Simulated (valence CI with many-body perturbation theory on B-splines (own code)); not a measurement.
Cf LXXVIII: calculated level list

Level of theory: relativistic CI+MBPT: three valence electrons over a frozen Dirac-Fock core [Ar], radial functions for each j: 7 s, 7 p, 8 d, 6 f, 4 g, 1 h, with the one-electron correlation potential Σ1 (screened to all orders), the two-electron term Σ2, the three-electron term Σ3, Breit, model QED; selected single and double excitations, second order for the rest, scaled by the run's own slope (own B-spline code, finite nucleus).

No measured spectrum was set against this ion. As an estimate, large intervals hold to a few tenths of a per cent, small ones and those within an open d or f shell to about a per cent. Only levels of the ground parity were solved; by the run's estimate the other parity begins above the list, which can be wrong where configurations are misplaced.

Levels 1 to 7 of 7, with energies above the lowest level, (3d3/2^3) J=3/2. "Leading %" is the weight of the configuration and term that name the level; weights of strongly mixed levels are sums over their largest components and can fall short, so below about 35 % the name and the second component can differ from the true leading terms, or belong to a minority configuration. In the jj column 3d3/2^4 stands for four electrons in 3d with j = 3/2.

```csv
No.,Configuration,Term,J,E (cm⁻¹),Leading %,Leading jj,g
1,3d³,²D,3/2,0,44,3d3/2^3 (100 %),0.751
2,3d³,⁴F,5/2,2126500,77,3d3/2^2 3d5/2 (100 %),1.049
3,3d³,⁴P,3/2,2195000,38,3d3/2^2 3d5/2 (100 %),1.133
4,3d³,²H,9/2,2220600,50,3d3/2^2 3d5/2 (100 %),1.006
5,3d³,²G,7/2,2238300,51,3d3/2^2 3d5/2 (100 %),1.014
6,3d³,⁴P,1/2,2256800,55,3d3/2^2 3d5/2 (100 %),1.746
7,3d³,²D,5/2,2550100,54,3d3/2^2 3d5/2 (100 %),1.179
```

The ionisation energy to 3d² ³F2 of the next ion comes out as 10333 eV (NIST: 10330 ± 120 eV (theoretical)). All 7 levels together are meant to be complete up to 2652100 cm⁻¹.

Time and hardware: the run behind this took 13 s of wall time on one thread of Arm Neoverse V2. The host was shared with other jobs, which can slow a run.
